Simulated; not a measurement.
Fm, 100 electrons, occupied as [Rn] 5f12 7s2 (the NIST ground configuration).

Calculated with a radial shooting solver on a logarithmic mesh with Libxc functionals: Dirac Kohn-Sham, PBE, spin-unpolarised, spherical densities, finite nucleus; open shells are shared between the two j in proportion to 2j + 1; Fermi nuclear charge, rms radius 5.89 fm (estimated from 0.836 A^(1/3) + 0.57 fm).

Energy parts (Ry):
total: -69762.3124
kinetic: 89782.0154
electron-nucleus: -184143.8405
Hartree: 25721.3210
exchange-correlation: -1121.8082

Orbitals (lengths in bohr, moments of r in powers of bohr):
| orbital | occ. | eigenvalue (Ry) | <r^4> | <r> | small-component weight |
|---|---|---|---|---|---|
| 1s1/2 | 2 | -10446.86 | 1.242e-07 | 0.01201 | 1.55e-01 |
| 2s1/2 | 2 | -2015.740 | 0.00001609 | 0.04948 | 3.72e-02 |
| 2p1/2 | 2 | -1952.537 | 8.904e-06 | 0.03950 | 3.75e-02 |
| 2p3/2 | 4 | -1522.851 | 0.00001968 | 0.05089 | 3.05e-02 |
| 3s1/2 | 2 | -521.8909 | 0.0005712 | 0.1294 | 1.29e-02 |
| 3p1/2 | 2 | -492.2700 | 0.0004749 | 0.1208 | 1.29e-02 |
| 3p3/2 | 4 | -391.1234 | 0.0008437 | 0.1412 | 1.08e-02 |
| 3d3/2 | 4 | -344.4168 | 0.0005220 | 0.1211 | 1.07e-02 |
| 3d5/2 | 6 | -324.9805 | 0.0006113 | 0.1270 | 1.03e-02 |
| 4s1/2 | 2 | -139.0545 | 0.01112 | 0.2792 | 4.85e-03 |
| 4p1/2 | 2 | -125.2111 | 0.01105 | 0.2760 | 4.75e-03 |
| 4p3/2 | 4 | -97.75509 | 0.01838 | 0.3147 | 3.95e-03 |
| 4d3/2 | 4 | -75.87303 | 0.01836 | 0.3084 | 3.74e-03 |
| 4d5/2 | 6 | -70.99784 | 0.02098 | 0.3195 | 3.55e-03 |
| 4f5/2 | 6 | -42.16316 | 0.01953 | 0.3022 | 3.21e-03 |
| 4f7/2 | 8 | -40.80914 | 0.02081 | 0.3075 | 3.13e-03 |
| 5s1/2 | 2 | -31.85050 | 0.1815 | 0.5676 | 1.68e-03 |
| 5p1/2 | 2 | -26.11884 | 0.2091 | 0.5843 | 1.58e-03 |
| 5p3/2 | 4 | -19.01328 | 0.3529 | 0.6658 | 1.28e-03 |
| 5d3/2 | 4 | -10.61562 | 0.5450 | 0.7281 | 1.06e-03 |
| 5d5/2 | 6 | -9.56495 | 0.6359 | 0.7560 | 9.91e-04 |
| 6s1/2 | 2 | -4.36800 | 4.534 | 1.256 | 4.03e-04 |
| 6p1/2 | 2 | -2.66943 | 7.497 | 1.403 | 3.20e-04 |
| 6p3/2 | 4 | -1.59705 | 16.76 | 1.697 | 2.16e-04 |
| 5f5/2 | 5.14286 | -0.43812 | 5.831 | 1.103 | 5.20e-04 |
| 7s1/2 | 2 | -0.29807 | 468.5 | 3.855 | 3.64e-05 |
| 5f7/2 | 6.85714 | -0.29435 | 7.991 | 1.154 | 4.88e-04 |

The highest occupied level is 5f7/2 at -4.005 eV. For comparison, the ionisation energy in NIST's Atomic Spectra Database is 6.5 eV (semi-empirical). In exact Kohn-Sham theory the highest level is minus the ionisation energy, but local and semilocal functionals leave it too shallow, through self-interaction and a potential that decays too fast; potentials with the right tail come closer.

Beside tabulated values, note that spin-unpolarised runs miss the spin-polarisation part of the exchange energy of open shells.

Run time: the calculation behind this took 0.27 s of wall time on one thread (processor not recorded).
